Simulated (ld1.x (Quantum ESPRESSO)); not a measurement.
**Plane-wave convergence, PAW potential for sulfur**

ld1.x (Quantum ESPRESSO) 7.5 input, shortened:

```
&input
   title='S', zed=16., rel=1, dft='PBE', iswitch=3,
   config='[Ne] 3s2 3p4 3d-2'
 /
 &inputp
   pseudotype=3, lpaw=.true., tm=.true., lloc=-1, rcloc=1.35,
   nlcc=.true., new_core_ps=.true.,
   which_augfun='PSQ', rmatch_augfun=0.90
 /
6
3S  1  0   2.00   0.00  1.20  1.50  0.0
3S  1  0   0.00   1.05  1.20  1.50  0.0
3P  2  1   4.00   0.00  1.20  1.35  0.0
3P  2  1   0.00  -0.28  1.20  1.35  0.0
3D  3  2  -2.00   0.05  1.45  1.50  0.0
3D  3  2  -2.00   2.20  1.45  1.50  0.0
 &test
   configts(1)='3s2 3p4'
 /
```

The pseudo-atom Hamiltonian at the reference potential is diagonalised in spherical Bessel functions j_l(qr) that vanish at 20 bohr, with q² up to the cutoff. All-electron valence levels (Ry): 3s -1.2683, 3p -0.5151.

Question: How do the lowest levels (Ry) of each channel move with the cutoff, and are there ghosts?

Answer:

| cutoff (Ry) | s #1 | s #2 | p #1 | p #2 | d #1 | f #1 | Σ f·Δε (mRy) |
| --- | --- | --- | --- | --- | --- | --- | --- |
| 8 | -1.2586 | -0.0260 | -0.4949 | 0.0314 | 0.0706 | 0.1174 | 100.7 |
| 12 | -1.2647 | -0.0264 | -0.5134 | 0.0308 | 0.0705 | 0.1174 | 14.3 |
| 18 | -1.2679 | -0.0268 | -0.5150 | 0.0307 | 0.0704 | 0.1174 | 1.8 |
| 25 | -1.2680 | -0.0268 | -0.5150 | 0.0307 | 0.0703 | 0.1174 | 1.3 |
| 35 | -1.2683 | -0.0268 | -0.5150 | 0.0307 | 0.0702 | 0.1174 | 0.8 |
| 45 | -1.2683 | -0.0268 | -0.5151 | 0.0307 | 0.0702 | 0.1174 | 0.4 |
| 400 | -1.2684 | -0.0268 | -0.5152 | 0.0307 | 0.0702 | 0.1174 | 0.0 |

Result: no extra level below or beside the all-electron valence levels (s, p, d, f tested); 10 mRy is reached at 15 Ry and 1 mRy at 35 Ry.

Timing: the calculation behind this needed 1.5 s of wall time on one thread (processor not recorded).
